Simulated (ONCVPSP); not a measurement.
## Plane-wave convergence, ONCV potential for U (Z = 92)

* Element: U (Z = 92)
* Generator: ONCVPSP 4.0.1
* Type: optimised norm-conserving Vanderbilt (ONCV)
* Functional: PBE
* Relativity: scalar-relativistic
* Frozen core: [Xe] 4f14 5d10
* Valence charge: 14
* Reference configuration: 5f3 6s2 6p6 6d1 7s1.5 (charge +0.5)
* Partial waves: 6s+7s: rc 2.35 bohr, ncon 4, nbas 7, qcut 5.8 1/bohr, 2 projectors; 6p: rc 2.35 bohr, ncon 5, nbas 8, qcut 5.5 1/bohr, 3 projectors, debl 2.8 Ha; 6d: rc 2.85 bohr, ncon 3, nbas 7, qcut 3.6 1/bohr, 2 projectors, debl 1.6 Ha; 5f: rc 1.85 bohr, ncon 5, nbas 10, qcut 7.6 1/bohr, 2 projectors, debl 3 Ha
* Local potential: polynomial inside 1.70 bohr (lpopt 5, dvloc0 4 Ha)
* Core correction: none

Task: For each optimised wave give the share of its norm inside rc, the residual kinetic energy above qcut (Ha) and the cutoffs (Ha) for errors of 10, 1, 0.1 and 0.01 mHa per electron.

Result:

```json
{"wave": "6s", "norm inside rc": "0.956", "residual KE": "3.5e-07", "10 mHa": "8.3", "1 mHa": "10.9", "0.1 mHa": "12.9", "0.01 mHa": "14.5"}
{"wave": "7s", "norm inside rc": "0.084", "residual KE": "6.4e-07", "10 mHa": "7.0", "1 mHa": "10.5", "0.1 mHa": "12.9", "0.01 mHa": "14.8"}
{"wave": "6p", "norm inside rc": "0.827", "residual KE": "8.0e-05", "10 mHa": "9.0", "1 mHa": "12.3", "0.1 mHa": "14.9", "0.01 mHa": "32.9"}
{"wave": "p projector 2", "norm inside rc": "0.169", "residual KE": "4.6e-04", "10 mHa": "10.3", "1 mHa": "14.0", "0.1 mHa": "23.4", "0.01 mHa": "40.7"}
{"wave": "p projector 3", "norm inside rc": "0.101", "residual KE": "2.5e-03", "10 mHa": "12.6", "1 mHa": "17.6", "0.1 mHa": "49.1", "0.01 mHa": "60.2"}
{"wave": "6d", "norm inside rc": "0.496", "residual KE": "1.3e-05", "10 mHa": "3.4", "1 mHa": "4.7", "0.1 mHa": "5.7", "0.01 mHa": "7.4"}
{"wave": "d projector 2", "norm inside rc": "0.173", "residual KE": "2.4e-04", "10 mHa": "4.4", "1 mHa": "5.6", "0.1 mHa": "7.6", "0.01 mHa": "13.9"}
{"wave": "5f", "norm inside rc": "0.764", "residual KE": "1.5e-03", "10 mHa": "25.1", "1 mHa": "31.9", "0.1 mHa": "112.2", "0.01 mHa": "126.8"}
{"wave": "f projector 2", "norm inside rc": "0.164", "residual KE": "6.9e-03", "10 mHa": "27.9", "1 mHa": "61.8", "0.1 mHa": "138.9", "0.01 mHa": "154.2"}
```

The occupied waves need 32 Ha and 112 Ha for 1 and 0.1 mHa.

Time and hardware: the ONCVPSP run behind this took 8 s of wall time on one thread (processor not recorded).
